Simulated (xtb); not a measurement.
H$_{5}$Si$_{2}$, doublet, geometry from GFN2-xTB.

The xtb input:
```
$ xtb mol.xyz --gfn 2 --uhf 1 --etemp 10000 --json

# file mol.xyz
7

Si    -0.00694582     0.01102555     1.17502224
Si     0.00576956     0.03676145    -1.09538941
H     -1.16877904    -0.49195748     1.91168064
H      1.16087215    -0.45701581     1.92512387
H      0.02916079    -1.24194353    -1.82537250
H     -1.19026257     0.74313294    -1.57000039
H      1.18547634     0.77876587    -1.55629122
```

Question: What does this run give for the dipole moment, total energy (a free energy at this electronic temperature), partial charges in atom order?

Answer: 
| Property | Result |
|---|---|
| dipole moment | 0.35 D |
| total energy (a free energy at this electronic temperature) | -5.980659 Ha |
| partial charges in atom order | Si1 0.24, Si2 0.31, H3 -0.09, H4 -0.09, H5 -0.12, H6 -0.13, H7 -0.13 |
